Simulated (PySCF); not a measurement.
Cl2Mn, sextet, at a GFN2-xTB geometry (such geometries of metal compounds can be far from the true shape).

The PySCF input:
```python
from pyscf import gto, scf, dft

mol = gto.Mole()
mol.atom = '''
    Mn    0.000000    0.000000    0.000000
    Cl    0.000000    0.000000    1.976145
    Cl   -0.000000   -0.000000   -1.976145
'''
mol.basis = 'def2-qzvpp'
mol.charge = 0
mol.spin = 5
mol.verbose = 4
mol.build()

mf = dft.UKS(mol)
mf.xc = 'lda,vwn'
mf = mf.density_fit(auxbasis='def2-universal-jkfit')
mf.kernel()
```

### Question
What does this run give for the nuclear repulsion energy, HOMO energy, total energy, <S^2>?

### Answer

```
Property                          Value
------------------------  -------------
nuclear repulsion energy    266.3098 Eh
HOMO energy                    -6.47 eV
total energy              -2066.3155 Eh
<S^2>                             8.759
```

These values belong to the state on which the SCF converged, which isn't shown to be the lowest.

### Question
Roughly what does it cost on one core?

### Answer
very roughly 30 core-seconds.
